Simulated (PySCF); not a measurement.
C₃H₉As, charge +1, doublet, geometry from GFN2-xTB (a state made from the parent by changing its charge; the spin is typed, not shown lowest). Base run: PySCF with M062X/3-21G.

Here is a job for PySCF.
```python
from pyscf import gto, scf, dft

mol = gto.M(
    atom='''
C    -0.37747821    1.81482726   -0.15372646
As   -0.05226054   -0.05411573    0.33937360
C     1.78721248   -0.48046998   -0.18638596
C    -1.24021117   -1.15881631   -0.76075002
H    -0.18244450    1.90767660   -1.22543407
H     0.28877282    2.47820117    0.39624212
H    -1.41002249    2.09190232    0.05472927
H     1.86953803   -0.29770573   -1.26111200
H     2.01391013   -1.52495551    0.02356399
H     2.49468098    0.15316669    0.34687288
H    -1.02591539   -0.92532171   -1.80706447
H    -1.05748557   -2.21693148   -0.57805978
H    -2.28357480   -0.93345919   -0.54389215
''',
    basis='3-21g',
    charge=1,
    spin=1,
    verbose=4,
)

mf = dft.UKS(mol)
mf.xc = 'm062x'
mf.kernel()
mf.analyze()
```

The base run was repeated with changes; each row names its change, and settings that it needs were set with it.

| change | ΔE vs base (mEh) | SCF cycles | <S^2> | outcome |
|---|---|---|---|---|
| base | 0.000 | 10 | 0.751 | converged |
| level_shift = 1.0 (with mf.max_cycle = 100) | 0.000 | 28 | 0.751 | converged |
| init_guess = 1e | 0.000 | 16 | 0.751 | converged |
| damp = 0.5; diis_start_cycle = 5 | 0.000 | 11 | 0.751 | converged |
| conv_tol_grad = 1e-7 | 0.000 | 13 | 0.751 | converged |
| init_guess = mod_huckel | 0.000 | 10 | 0.751 | converged |
| level_shift = 0.5 (with mf.max_cycle = 100) | 0.000 | 18 | 0.751 | converged |
| level_shift = 0.3 (with mf.max_cycle = 100) | 0.000 | 14 | 0.751 | converged |
| conv_tol = 1e-6 | 0.000 | 7 | 0.751 | converged |
| DIIS = ADIIS | 0.000 | 15 | 0.751 | converged |
| solver = newton; init_guess = 1e | 0.000 | - | 0.751 | converged |
| conv_tol = 1e-12 | 0.000 | 18 | 0.751 | converged |
| diis = off (with mf.max_cycle = 100) | - | 100 | - | not converged |

Open shells are given as the SCF converged; they aren't shown to be the lowest states, and a large step between rows can be another state.
